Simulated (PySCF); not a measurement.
Cl$_{6}$In$_{2}$, singlet, at a GFN2-xTB geometry (such geometries of metal compounds can be far from the true shape) (all electrons, no relativity).

PySCF was given this input:
```python
from pyscf import gto, scf, dft

mol = gto.M(
    atom='''
In    1.792136   -0.011525   -0.008296
In   -1.792136    0.011525    0.008296
Cl    0.011195    1.746321   -0.007711
Cl    2.778079   -0.008779    2.044979
Cl    2.758912   -0.026828   -2.070610
Cl   -0.011195   -1.746321    0.007711
Cl   -2.758912    0.026828    2.070610
Cl   -2.778079    0.008779   -2.044979
''',
    basis='sto-3g',
    charge=0,
    spin=0,
    verbose=4,
)

mf = dft.RKS(mol)
mf.xc = 'pw91,pw91'
mf.kernel()
```

What does this run give for the number of basis functions, Mulliken (on the basis functions themselves) charges in atom order, nuclear repulsion energy?


```yaml
number_of_basis_functions: 108
Mulliken (on the basis functions themselves) charges in atom order: In1 0.98, In2 0.98, Cl3 -0.30, Cl4 -0.34, Cl5 -0.34, Cl6 -0.30, Cl7 -0.34, Cl8 -0.34
nuclear_repulsion_energy: 2719.7042 Eh
```
